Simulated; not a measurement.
BFH2 (SMILES BF), charge 0, multiplicity 1, relaxed at each level with the program; harmonic frequencies from differences of analytic forces, average atomic masses, frozen cores.

```json
[
 {"level": "HF/def2-TZVPP", "harmonic frequencies (cm⁻¹)": "1089 1161 1251 1442 2673 2761", "ZPE (eV)": "0.643", "cost over HF/def2-TZVPP (rough)": "×1"},
 {"level": "r2SCAN/def2-TZVPP", "harmonic frequencies (cm⁻¹)": "1022 1082 1180 1354 2562 2667", "ZPE (eV)": "0.612", "cost over HF/def2-TZVPP (rough)": "×2"},
 {"level": "PBE0/def2-TZVPP", "harmonic frequencies (cm⁻¹)": "1018 1080 1180 1363 2573 2677", "ZPE (eV)": "0.613", "cost over HF/def2-TZVPP (rough)": "×1"},
 {"level": "wB97X-V/def2-TZVPP", "harmonic frequencies (cm⁻¹)": "1020 1086 1178 1358 2586 2689", "ZPE (eV)": "0.615", "cost over HF/def2-TZVPP (rough)": "×3"},
 {"level": "MP2/cc-pVTZ", "harmonic frequencies (cm⁻¹)": "1046 1115 1202 1386 2641 2745", "ZPE (eV)": "0.628", "cost over HF/def2-TZVPP (rough)": "×1"},
 {"level": "CCSD(T)/cc-pVTZ", "harmonic frequencies (cm⁻¹)": "1040 1101 1196 1379 2598 2697", "ZPE (eV)": "0.621", "cost over HF/def2-TZVPP (rough)": "×10"}
]
```
